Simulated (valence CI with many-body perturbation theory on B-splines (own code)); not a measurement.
**E1 transitions of Og³⁵⁺**

Method: valence CI with perturbative core correlation (CI+MBPT): five valence electrons over a frozen Dirac-Fock core [Xe] 4f14 5d10, a basis of 7 s, 7 p, 7 d, 7 f, 4 g, 2 h functions for each j, with the one-electron correlation potential Σ1, the two-electron term Σ2, the three-electron term Σ3, Breit, model QED; selected CI, second order for the rest, scaled by the run's own slope (own B-spline code, finite nucleus).

No measured spectrum was set against this ion. As an estimate, large intervals hold to a few tenths of a per cent, small ones and those within an open d or f shell to about a per cent. Core correlation moves these levels by up to 20000 cm⁻¹, and in measured spectra 5 to 20 % of such shifts remained as error; rates that hang on mixing are uncertain with them. Among the levels kept, up to 370 cm⁻¹ of a level comes from second order outside the variational space, and about a tenth of that is noise between levels of different J, which matters for small intervals. The start configuration was taken from a lighter ion of the sequence.

Lines 1 to 50 of 127 in falling wavelength, among levels below 229130 cm⁻¹, chosen from the strongest by gf and those to the six lowest levels. Wavelengths and rates use the calculated energies. Electric multipoles are in the length gauge, E1 and E2 with the static RPA response of the core. Weak lines are less certain than strong ones. Lines between different terms over intervals too small for the method are left out, as are lines whose strength nearly cancels. The highest levels of a list are the least certain.

Levels are named by their leading jj configuration (3d3/2^4 stands for four electrons in 3d with j = 3/2), which in mixed levels can hold well under half, so a name can repeat and another be missing. Letters in brackets count levels of one name in rising energy.

| λ vac (Å) | Upper | Lower | A (s⁻¹) | S (a.u.) with core polarisation | S without |
| --- | --- | --- | --- | --- | --- |
| 24250 | (5f5/2^3 5f7/2^2) J=7/2 [c] | (5f5/2^3 5f7/2 6s) J=7/2 | 2.41e-01 | 1.36e-05 | 2.05e-05 |
| 23350 | (5f5/2^3 5f7/2^2) J=5/2 [d] | (5f5/2^3 5f7/2 6s) J=7/2 | 1.61e-01 | 6.05e-06 | 9.09e-06 |
| 18880 | (5f5/2^3 5f7/2^2) J=11/2 [c] | (5f5/2^3 5f7/2 6s) J=11/2 | 2.14e-01 | 8.52e-06 | 1.28e-05 |
| 18130 | (5f5/2^3 5f7/2^2) J=11/2 [c] | (5f5/2^3 5f7/2 6s) J=9/2 | 4.71e-01 | 1.66e-05 | 2.48e-05 |
| 16290 | (5f5/2^4 6s) J=9/2 | (5f5/2^4 5f7/2) J=9/2 [b] | 2.25e-01 | 4.81e-06 | 7.07e-06 |
| 15630 | (5f5/2^3 5f7/2^2) J=9/2 [d] | (5f5/2^3 5f7/2 6s) J=11/2 | 7.98e-01 | 1.50e-05 | 2.24e-05 |
| 15130 | (5f5/2^4 5f7/2) J=11/2 [b] | (5f5/2^4 6s) J=9/2 | 1.91e-01 | 3.91e-06 | 5.44e-06 |
| 15110 | (5f5/2^3 5f7/2^2) J=9/2 [d] | (5f5/2^3 5f7/2 6s) J=9/2 | 4.36e-03 | 7.43e-08 | 1.02e-07 |
| 13790 | (5f5/2^3 5f7/2 6s) J=3/2 | (5f5/2^3 5f7/2^2) J=5/2 [c] | 5.16e-01 | 2.67e-06 | 3.83e-06 |
| 11640 | (5f5/2^3 5f7/2 6s) J=9/2 | (5f5/2^3 5f7/2^2) J=9/2 [b] | 9.35e-02 | 7.28e-07 | 1.11e-06 |
| 11480 | (5f5/2^4 6s) J=5/2 | (5f5/2^4 5f7/2) J=3/2 [b] | 3.12e-02 | 1.40e-07 | 2.77e-07 |
| 11350 | (5f5/2^3 5f7/2 6s) J=11/2 | (5f5/2^3 5f7/2^2) J=9/2 [b] | 3.04e-02 | 2.63e-07 | 3.24e-07 |
| 11100 | (5f5/2^4 5f7/2) J=9/2 [b] | (5f5/2^4 6s) J=7/2 | 2.87e+00 | 1.94e-05 | 2.93e-05 |
| 9903 | (5f5/2^3 5f7/2 6s) J=9/2 | (5f5/2^3 5f7/2^2) J=7/2 [b] | 7.66e-03 | 3.67e-08 | 8.91e-08 |
| 8362 | (5f5/2^4 6s) J=3/2 | (5f5/2^4 5f7/2) J=5/2 [b] | 3.40e+01 | 3.93e-05 | 5.83e-05 |
| 7566 | (5f5/2^3 5f7/2 6s) J=1/2 | (5f5/2^3 5f7/2^2) J=3/2 [b] | 2.23e+00 | 9.54e-07 | 1.49e-06 |
| 7393 | (5f5/2^4 6s) J=1/2 | (5f5/2^3 5f7/2^2) J=1/2 | 4.98e+01 | 1.99e-05 | 2.97e-05 |
| 7348 | (5f5/2^3 5f7/2 6s) J=7/2 | (5f5/2^3 5f7/2^2) J=9/2 [c] | 2.65e+01 | 4.15e-05 | 6.28e-05 |
| 6801 | (5f5/2^3 5f7/2^2) J=7/2 [c] | (5f5/2^3 5f7/2 6s) J=9/2 | 5.53e+00 | 6.87e-06 | 1.06e-05 |
| 6557 | (5f5/2^4 5f7/2) J=5/2 [b] | (5f5/2^4 6s) J=7/2 | 3.10e-01 | 2.59e-07 | 3.26e-07 |
| 6395 | (5f5/2^4 6s) J=1/2 | (5f5/2^3 5f7/2^2) J=3/2 [a] | 9.12e+00 | 2.35e-06 | 3.49e-06 |
| 6146 | (5f5/2^4 6s) J=7/2 | (5f5/2^4 5f7/2) J=9/2 [a] | 1.55e+00 | 1.42e-06 | 2.06e-06 |
| 5869 | (5f5/2^4 6s) J=9/2 | (5f5/2^4 5f7/2) J=7/2 [b] | 2.23e+00 | 2.22e-06 | 2.67e-06 |
| 5623 | (5f5/2^4 6s) J=5/2 | (5f5/2^4 5f7/2) J=5/2 [b] | 6.38e+00 | 3.36e-06 | 4.73e-06 |
| 5217 | (5f5/2^3 5f7/2 6s) J=7/2 | (5f5/2^3 5f7/2^2) J=9/2 [b] | 3.70e-01 | 2.08e-07 | 3.47e-07 |
| 5041 | (5f5/2^3 5f7/2 6s) J=11/2 | (5f5/2^3 5f7/2^2) J=13/2 [a] | 1.46e+00 | 1.11e-06 | 1.61e-06 |
| 5022 | (5f5/2^3 5f7/2 6s) J=3/2 | (5f5/2^3 5f7/2^2) J=3/2 [b] | 9.96e-02 | 2.49e-08 | 5.48e-08 |
| 4836 | (5f5/2^3 5f7/2 6s) J=7/2 | (5f5/2^3 5f7/2^2) J=7/2 [b] | 3.69e+01 | 1.65e-05 | 2.47e-05 |
| 4309 | (5f5/2^3 5f7/2 6s) J=9/2 | (5f5/2^4 5f7/2) J=7/2 [c] | 7.58e-01 | 2.99e-07 | 5.37e-07 |
| 4239 | (5f5/2^3 5f7/2 6s) J=9/2 | (5f5/2^3 5f7/2^2) J=11/2 [a] | 3.82e+01 | 1.44e-05 | 2.15e-05 |
| 4206 | (5f5/2^3 5f7/2 6s) J=7/2 | (5f5/2^3 5f7/2^2) J=5/2 [b] | 7.63e+00 | 2.24e-06 | 3.39e-06 |
| 4200 | (5f5/2^3 5f7/2 6s) J=11/2 | (5f5/2^3 5f7/2^2) J=11/2 [a] | 1.05e-01 | 4.59e-08 | 7.08e-08 |
| 4079 | (5f5/2^3 5f7/2 6s) J=9/2 | (5f5/2^3 5f7/2^2) J=7/2 [a] | 1.54e+01 | 5.16e-06 | 7.99e-06 |
| 3945 | (5f5/2^4 6s) J=9/2 | (5f5/2^4 5f7/2) J=11/2 [a] | 2.95e+01 | 8.93e-06 | 1.25e-05 |
| 3821 | (5f5/2^3 5f7/2^2) J=5/2 [a] | (5f5/2^4 6s) J=5/2 | 7.46e+01 | 1.23e-05 | 1.88e-05 |
| 3494 | (5f5/2^3 5f7/2 6s) J=3/2 | (5f5/2^3 5f7/2^2) J=5/2 [b] | 2.38e+01 | 2.01e-06 | 3.15e-06 |
| 3205 | (5f5/2^3 5f7/2 6s) J=1/2 | (5f5/2^3 5f7/2^2) J=1/2 | 9.41e+00 | 3.06e-07 | 4.06e-07 |
| 3183 | (5f5/2^4 6s) J=9/2 | (5f5/2^4 5f7/2) J=9/2 [a] | 5.37e+01 | 8.54e-06 | 1.30e-05 |
| 3125 | (5f5/2^3 5f7/2^2) J=5/2 [a] | (5f5/2^4 6s) J=3/2 | 2.59e+02 | 2.34e-05 | 3.48e-05 |
| 3110 | (5f5/2^3 5f7/2^2) J=3/2 [a] | (5f5/2^4 6s) J=5/2 | 1.04e+00 | 6.15e-08 | 8.90e-08 |
| 3103 | (5f5/2^3 5f7/2^2) J=7/2 [a] | (5f5/2^4 6s) J=5/2 | 6.35e+00 | 7.49e-07 | 9.88e-07 |
| 3002 | (5f5/2^3 5f7/2 6s) J=1/2 | (5f5/2^3 5f7/2^2) J=3/2 [a] | 9.22e+00 | 2.46e-07 | 2.95e-07 |
| 2982 | (5f5/2^4 5f7/2) J=7/2 [c] | (5f5/2^4 6s) J=5/2 | 2.16e+02 | 2.27e-05 | 3.28e-05 |
| 2960 | (5f5/2^3 5f7/2 6s) J=7/2 | (5f5/2^4 5f7/2) J=7/2 [c] | 3.71e-01 | 3.80e-08 | 6.70e-08 |
| 2919 | (5f5/2^3 5f7/2 6s) J=9/2 | (5f5/2^3 5f7/2^2) J=9/2 [a] | 1.26e+02 | 1.54e-05 | 2.32e-05 |
| 2863 | (5f5/2^4 6s) J=5/2 | (5f5/2^4 5f7/2) J=7/2 [b] | 1.22e+00 | 8.51e-08 | 5.73e-08 |
| 2849 | (5f5/2^3 5f7/2 6s) J=7/2 | (5f5/2^3 5f7/2^2) J=7/2 [a] | 2.61e+01 | 2.39e-06 | 3.59e-06 |
| 2801 | (5f5/2^4 6s) J=7/2 | (5f5/2^4 5f7/2) J=5/2 [a] | 3.77e-01 | 3.27e-08 | 2.94e-08 |
| 2633 | (5f5/2^3 5f7/2^2) J=3/2 [a] | (5f5/2^4 6s) J=3/2 | 2.83e+02 | 1.02e-05 | 1.56e-05 |
| 2500 | (5f5/2^3 5f7/2 6s) J=3/2 | (5f5/2^3 5f7/2^2) J=3/2 [a] | 3.47e+01 | 1.07e-06 | 1.54e-06 |

Cost: the run behind this took 22 min of wall time on one thread of Intel Xeon at 2.3 GHz. The host was shared with other jobs, which can slow a run.
